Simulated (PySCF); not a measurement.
Compound: C6H9NS.
Cartesian coordinates in Å at the PBE0-D3(BJ)/def2-SVP level; atoms count from 1:
```
atom  x, y, z in Å
N1     3.0423    0.5370    0.4782
C2     1.7806    0.4584    0.5521
C3     0.8109    0.1241   -0.5500
C4     0.0617   -1.1951   -0.2639
C5    -1.0791   -0.7920    0.6709
C6    -1.3955    0.6448    0.3305
S7    -2.6539    1.5030    0.8826
C8    -0.3331    1.1486   -0.6150
H9     3.3508    0.3437   -0.4831
H10    1.3262    0.6544    1.5418
H11    1.3710    0.0707   -1.4973
H12   -0.3442   -1.5857   -1.2109
H13    0.7175   -1.9725    0.1545
H14   -1.9765   -1.4242    0.6058
H15   -0.7665   -0.8231    1.7297
H16   -0.0455    2.1865   -0.3925
H17   -0.7715    1.1571   -1.6293
```

Linear response at PBE0/def2-SVPD (PySCF, frozen core in the response, non-relativistic). Geometry: PBE0-D3(BJ)/def2-SVP, one conformer, isolated molecule.

Static isotropic polarisability: 98.32 au (14.57 Å³), principal values 79.2, 87.7, 128.1 au.

Q: What is the polarisability at 1064 nm and at the sodium D line?

A: 99.41 au at 1064 nm (+1.1 %), 102.10 au at 589.3 nm (+3.8 %). The lowest singlet lies at 501 nm (f = 0.000), near or inside this range; the response is undamped and has a pole at each allowed excitation.

Q: What is the isotropic C6 coefficient between two such molecules, C6 = (3/π)∫α(iω)² dω?

A: 3737 au (Eh·bohr⁶) by a ten-point quadrature over imaginary frequencies, which is 2230 eV·Å⁶ or 215 J·nm⁶/mol.

Q: Which effective excitation energy ω̄ makes London's formula C6 = (3/4)α²ω̄ exact here?

A: ω̄ = 4·C6/(3α²) = 0.515 Eh = 14.0 eV.

Q: How many electrons N does the Slater–Kirkwood formula C6 = (3/4)·√N·α^(3/2) need to give this C6?

A: N = (4·C6/3)²/α³ = 26.1; the species has 68 electrons in all.

Q: How anisotropic is the static polarisability, by Δα² = ½[(α1 − α2)² + (α2 − α3)² + (α3 − α1)²]?

A: Δα = 45.3 au, or 0.46 of the isotropic value.

Q: What does −C6/R⁶ come to at R = 10 Å between centres?

A: -220 J/mol. This is the leading, orientation-averaged term; C8 and higher terms are left out.

Q: The lowest 6 singlets have (eV, f): 2.48, 0.000; 4.64, 0.008; 5.21, 0.002; 5.32, 0.001; 5.51, 0.247; 5.82, 0.035. What share of the static polarisability do they carry in the sum over states α = Σ f/ω²?

A: 7.16 au, 7.3 % of α; the largest term, 6.04 au, is that of the state at 5.51 eV. Their oscillator strengths add up to 0.29. Higher states carry the rest.

Q: What three-body coefficient follows from the one-pole estimate C9 = (3/4)·α·C6?

A: 276000 au. This is an estimate from the two numbers above, not a computed integral.

Cost: about 60 s of CPU time on one thread; the machine was shared, so the figure is rough. This is the whole response run at PBE0/def2-SVPD, SCF included.
